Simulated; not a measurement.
Effect of the nuclear size on neutral livermorium, [Rn] 5f14 6d10 7s2 7p4. Calculated with a radial shooting solver on a logarithmic mesh with Libxc functionals: Dirac Kohn-Sham, BLYP, spin-unpolarised, spherical densities, finite nucleus; open shells fill j = l - 1/2 first; Fermi nuclear charge, rms radius 6.12 fm. The rms radius is varied about that value; shifts are against it.

rms radius (fm),total energy shift (eV),density at nucleus (e/bohr^3),1s1/2 shift (meV),2s1/2 shift (meV),6s1/2 shift (meV),6p1/2 shift (meV),7s1/2 shift (meV),7p1/2 shift (meV),7p3/2 shift (meV)
5.1858,-1180,5.989e+07,-410000,-92100,-509,-85.4,-75.9,-6.08,3.86
5.5716,-695,5.565e+07,-241000,-54100,-299,-50.3,-44.6,-3.58,2.27
6.1226,0,5.053e+07,0.000,0.000,0.000,0.000,0.000,0.000,0.000
6.5573,547,4.711e+07,190000,42600,235,39.8,35.0,2.84,-1.80
6.9675,1060,4.426e+07,369000,82600,456,77.5,67.9,5.53,-3.49

Slopes of the eigenvalues against <r^2> in GHz/fm^2, as finite differences over the two radii next to the reference (eigenvalue slopes, not the field-shift constants of lines): 1s1/2 8720000, 2s1/2 1960000, 6s1/2 10800, 6p1/2 1820, 7s1/2 1610, 7p1/2 130, 7p3/2 -82.3.

Cost: 5 timed runs behind this took 0.26 s of wall time each, on one thread (processor not recorded).
